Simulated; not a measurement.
Start from `O=[C]([AlH2])CBr` and change one atom or group to get `O=C([SiH3])CBr`.

PBE0-D4/def2-TZVP geometries, multiplicity 1. Each molecule was computed in one conformer, which needn't be the lowest. `O=[C]([AlH2])CBr` holds a close contact that its SMILES doesn't draw: Br···Al 2.71 Å.

Scalar relativity is left out up to krypton. Spin–orbit coupling is left out; it splits and shifts lone-pair levels of the heavy atoms by tenths of an eV.

```json
{"property": "size of the dipole moment (PBE/def2-TZVPP) / D", "`O=[C]([AlH2])CBr`": "2.65"}
{"property": "ideal-gas entropy at 298 K and 1 bar (rigid rotor, harmonic PBE0-D4/def2-TZVP) / J/(mol·K)", "`O=[C]([AlH2])CBr`": "355"}
{"property": "HOMO–LUMO gap (PBE0/def2-TZVPP) / eV", "`O=[C]([AlH2])CBr`": "5.24"}
{"property": "LUMO energy (PBE/def2-TZVPP) / eV", "`O=[C]([AlH2])CBr`": "-2.61"}
{"property": "LUMO energy (B3LYP/def2-TZVPP) / eV", "`O=[C]([AlH2])CBr`": "-1.72"}
{"property": "HOMO energy (B3LYP/def2-TZVPP) / eV", "`O=[C]([AlH2])CBr`": "-6.53"}
```

Question: Give the same properties after the change, and the shifts. (Best estimate.)

Answer: the program gave:
```
                                                                                  property  `O=C([SiH3])CBr`  shift
                                            size of the dipole moment (PBE/def2-TZVPP) / D              1.70  -0.95
ideal-gas entropy at 298 K and 1 bar (rigid rotor, harmonic PBE0-D4/def2-TZVP) / J/(mol·K)               362      7
                                                      HOMO–LUMO gap (PBE0/def2-TZVPP) / eV              5.51   0.27
                                                         LUMO energy (PBE/def2-TZVPP) / eV             -2.93  -0.32
                                                       LUMO energy (B3LYP/def2-TZVPP) / eV             -2.07  -0.35
                                                       HOMO energy (B3LYP/def2-TZVPP) / eV             -7.13  -0.60
```

With PBE0 the HOMO falls by 0.62 eV and the LUMO falls by 0.35 eV, so the gap widens by about 0.27 eV. PBE moves the HOMO by -0.52 eV and ωB97M-V by -0.66 eV. The zero-point energy changes by 32.1 kJ/mol with +3 modes. Dipoles are sizes alone; their direction can turn. Modes under 60 cm⁻¹, often nearly free rotors, make the harmonic entropy too high.

Positive LUMOs are unbound, so they and the gaps depend on the basis.

B3LYP here is the variant with VWN-RPA as its local correlation; programs differ in this.

Wall-clock times of runs on species here (9 to 10 atoms): PBE0-D4/def2-TZVPP single point (2 runs), 3.6 to 4 s each; B97M-V/def2-TZVPP single point (2 runs), 12 s each; wB97M-V/def2-TZVPP single point (2 runs), 14 to 15 s each; PBE0-D4/def2-TZVP relaxation (2 runs), 34 to 44 s each; PBE0-D4/def2-TZVP vibrational analysis (2 runs), 2.6 to 3.3 min each. They ran on 4 threads of Arm Neoverse V1 or Arm Neoverse V2. The hosts were shared, and the program was a development build.
